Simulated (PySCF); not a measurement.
## (MeAlNH)4 cubane

Geometry (Å), atoms numbered from 1 in this order:
```xyz
28

Al   -0.280   -1.363    0.899
C    -0.617   -2.974    1.963
N     0.762    0.154    1.520
Al    1.631    0.194   -0.217
C     3.558    0.425   -0.483
N     0.630   -1.359   -0.816
Al   -0.742   -0.148   -1.475
C    -1.609   -0.329   -3.223
N    -1.682   -0.198    0.223
Al   -0.612    1.321    0.795
C    -1.331    2.878    1.743
N     0.287    1.406   -0.925
H    -1.135   -2.748    2.896
H     0.310   -3.487    2.230
H    -1.234   -3.695    1.423
H     1.214    0.246    2.425
H     4.134   -0.380   -0.022
H     3.823    0.437   -1.543
H     3.922    1.361   -0.055
H     1.005   -2.167   -1.305
H    -2.406    0.405   -3.361
H    -2.059   -1.315   -3.353
H    -0.903   -0.191   -4.044
H    -2.681   -0.317    0.359
H    -1.755    2.604    2.711
H    -0.562    3.629    1.934
H    -2.124    3.371    1.178
H     0.459    2.241   -1.477
```

Computed, not measured: PySCF, GIAO PBE0/def2-SVP magnetisability, rotational g tensor and spin-rotation constants, non-relativistic, gas phase. Geometry: GFN2-xTB.

(1) Give the nuclear spin-rotation constants along the inertial axes (H = +C I·J) beside the isotropic shieldings.

Answers

(1) Rotational constants 0.5727, 0.5718, 0.5707 GHz. A star marks the isotopologue with that one atom substituted, in its own axes.
| atom | isotope | Caa (kHz) | Cbb (kHz) | Ccc (kHz) | mean (kHz) | σ (ppm) |
| --- | --- | --- | --- | --- | --- | --- |
| Al1 | 27Al | 0.290 | 0.290 | 0.294 | 0.291 | 468.6 |
| N3 | 14N | 0.026 | 0.026 | 0.026 | 0.026 | 221.0 |
| Al4 | 27Al | 0.293 | 0.293 | 0.288 | 0.291 | 468.6 |
| N6 | 14N | 0.026 | 0.026 | 0.026 | 0.026 | 220.9 |
| Al7 | 27Al | 0.294 | 0.294 | 0.286 | 0.291 | 468.6 |
| N9 | 14N | 0.026 | 0.026 | 0.026 | 0.026 | 220.9 |
| Al10 | 27Al | 0.289 | 0.289 | 0.296 | 0.291 | 468.6 |
| N12 | 14N | 0.026 | 0.026 | 0.026 | 0.026 | 220.9 |
| H13 | 1H | -0.032 | -0.032 | -0.067 | -0.043 | 32.3 |
| H14 | 1H | -0.066 | -0.066 | 0.001 | -0.044 | 32.3 |
| H15 | 1H | -0.033 | -0.033 | -0.064 | -0.043 | 32.3 |
| H16 | 1H | -0.045 | -0.045 | -0.037 | -0.042 | 30.6 |
| H17 | 1H | -0.065 | -0.065 | 0.000 | -0.044 | 32.3 |
| H18 | 1H | -0.033 | -0.033 | -0.064 | -0.043 | 32.3 |
| H19 | 1H | -0.032 | -0.032 | -0.067 | -0.043 | 32.3 |
| H20 | 1H | -0.040 | -0.040 | -0.048 | -0.042 | 30.6 |
| H21 | 1H | -0.065 | -0.065 | 0.000 | -0.044 | 32.3 |
| H22 | 1H | -0.033 | -0.033 | -0.065 | -0.043 | 32.3 |
| H23 | 1H | -0.032 | -0.032 | -0.066 | -0.043 | 32.3 |
| H24 | 1H | -0.044 | -0.044 | -0.039 | -0.042 | 30.6 |
| H25 | 1H | -0.033 | -0.033 | -0.066 | -0.043 | 32.3 |
| H26 | 1H | -0.033 | -0.033 | -0.065 | -0.043 | 32.3 |
| H27 | 1H | -0.066 | -0.066 | 0.002 | -0.044 | 32.3 |
| H28 | 1H | -0.041 | -0.041 | -0.046 | -0.042 | 30.6 |
| C2 | 13C* | 0.054 | 0.044 | 0.044 | 0.047 | 207.2 |

Where two moments of inertia are equal or nearly so, the constants along those axes are given as their average.
For the geometry as given, no vibrational averaging.

The PySCF run behind this (28 atoms in its input) needed 4.5 min (wall time) on one thread of AMD EPYC, with a peak memory of 1.4 GiB. The host was shared with other jobs, which can slow a run.
